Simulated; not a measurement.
Isolated molecules relaxed with PBE0-D4/def2-TZVP; ΔE leaves out vibrations. CCSD(T)/CBS adds triple-zeta CCSD(T) − MP2 to the extrapolated MP2 energy (def2 sets, frozen cores). DFT in def2-TZVPP. B3LYP here is the variant with VWN-RPA as its local correlation; programs differ in this. Each species was taken in one conformer, which may not be the lowest.

`CN([SiH3])B[SiH3]` + `CC(C)=N` → `CC(C)=N[SiH3]` + `BN(C)[SiH3]`  (cleavage of the Si–B bond)

Q: Is it downhill or uphill in electronic energy at CCSD(T)/CBS, and by how much? (Estimate.)

A: the program gave: Downhill: ΔE = -47.0 kJ/mol.

Q: What do these levels give: r2SCAN-D4, PBE0-D4, ωB97M-V, B3LYP, MP2/def2-TZVPP, CCSD/def2-TZVPP? (Estimate.)

A: the program gave: r2SCAN-D4 -46.8, PBE0-D4 -38.8, ωB97M-V -50.9, B3LYP -51.3, MP2/def2-TZVPP -55.0, CCSD/def2-TZVPP -46.8 kJ/mol.

Largest T1 diagnostic among the species: 0.013.

From PBE to PBE0 (25 % exact exchange), in def2-TZVPP and without D4, ΔE moves by −4.2 kJ/mol. In def2-TZVPP, CCSD(T) changes the Hartree–Fock value by +20.5 kJ/mol (the triples alone add +1.8 kJ/mol) and MP2 changes it by +10.7 kJ/mol.

Wall times of runs on species here (11 to 15 atoms): PBE0-D4/def2-TZVPP single point (4 runs), 1.6 to 7 s each on 2 to 4 threads; PBE0-D4/def2-TZVP vibrational analysis (2 runs), 3.8 to 4.8 min each on 2 threads. They ran on various AMD EPYC, Arm Neoverse and Intel Xeon processors (where recorded). Some hosts were shared, and the program was a development build.
